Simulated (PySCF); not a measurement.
Geometries of 3 isomers of C4H7N3S, from PBE0-D3(BJ)/def2-SVP geometry optimisation, gas phase (PySCF). One conformer each, no zero-point energy, no frequencies.

Task: Which is lowest in electronic energy at this level?
A.
```xyz
15
angstrom
C      2.843   -0.186   -0.028
S      1.426    0.921   -0.175
C      0.161   -0.267    0.000
N      0.302   -1.563    0.137
N     -0.945   -2.098    0.242
C     -1.804   -1.122    0.165
N     -1.160    0.076    0.014
C     -1.721    1.396   -0.112
H      3.734    0.448   -0.129
H      2.817   -0.942   -0.823
H      2.837   -0.687    0.948
H     -2.888   -1.213    0.215
H     -2.792    1.357    0.124
H     -1.230    2.085    0.592
H     -1.595    1.786   -1.133
```
B.
```xyz
15
angstrom
C     -2.730    0.594   -0.317
S     -2.275   -1.057    0.245
C     -0.541   -0.876    0.328
C      0.414   -1.839    0.723
N      1.616   -1.282    0.633
N      1.380   -0.064    0.207
C      2.429    0.898   -0.001
N      0.109    0.240    0.008
H     -3.825    0.595   -0.404
H     -2.278    0.813   -1.294
H     -2.412    1.355    0.408
H      0.280   -2.867    1.051
H      3.384    0.374    0.109
H      2.361    1.708    0.740
H      2.347    1.326   -1.009
```
C.
```xyz
15
angstrom
C     -0.714   -0.859   -2.027
N      0.058    0.088   -1.261
C     -0.426    1.439   -1.128
C      1.369   -0.180   -1.045
C      2.070   -1.352   -1.330
N      3.367   -1.314   -0.955
N      3.783   -0.254   -0.425
S      2.478    0.923   -0.328
H     -0.422   -0.881   -3.094
H     -1.778   -0.595   -1.962
H     -0.593   -1.872   -1.616
H     -1.521    1.429   -1.038
H     -0.149    2.081   -1.986
H     -0.017    1.895   -0.213
H      1.670   -2.246   -1.805
```

Result: A. That is `CSC1=NN=CN1C`, 4.5 kcal/mol below the next.

| SMILES | atoms numbered as above | E (Eh) | relative (kcal/mol) | relative (kJ/mol) | dipole (D) |
| --- | --- | --- | --- | --- | --- |
| CSc1nncn1C | [CH3:1][S:2][c:3]1[n:4][n:5][cH:6][n:7]1[CH3:8] | -718.20704 | 0.0 | 0.0 | 4.43 |
| CSc1cnn(C)n1 | [CH3:1][S:2][c:3]1[cH:4][n:5][n:6]([CH3:7])[n:8]1 | -718.19989 | 4.5 | 18.8 | 1.91 |
| CN(C)c1cnns1 | [CH3:1][N:2]([CH3:3])[c:4]1[cH:5][n:6][n:7][s:8]1 | -718.17853 | 17.9 | 74.9 | 6.12 |

Run times: 3 timed runs behind this (PBE0-D3(BJ)/def2-SVP geometry optimisation; inputs of 15 atoms) needed 74 s to 2.4 min of wall time each, on one thread of various AMD EPYC, Arm Neoverse and Intel Xeon processors. The hosts were shared with other jobs.
